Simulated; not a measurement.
Cr4+, configuration [Ne] 3s2 3p5 3d2 4s1 (not the ground configuration). Method: Dirac Kohn-Sham, BLYP, spin-unpolarised, spherical densities, finite nucleus; open shells are shared between the two j in proportion to 2j + 1; Fermi nuclear charge, rms radius 3.6452 fm; computed with a radial shooting solver on a logarithmic mesh with Libxc functionals.

Spin-orbit splittings of the eigenvalues, e(l+1/2) - e(l-1/2), with zeta = 2 splitting/(2l+1) and mean radii in bohr:

shell  occ.  splitting (eV)  zeta (eV)  <r> j=l-1/2  <r> j=l+1/2
2p        6           8.667      5.778       0.2577       0.2605
3p        5           1.180     0.7869       0.8937       0.9007
3d        2          0.1412    0.05650       0.9682       0.9703

The run behind this took 0.12 s on one thread (processor not recorded).
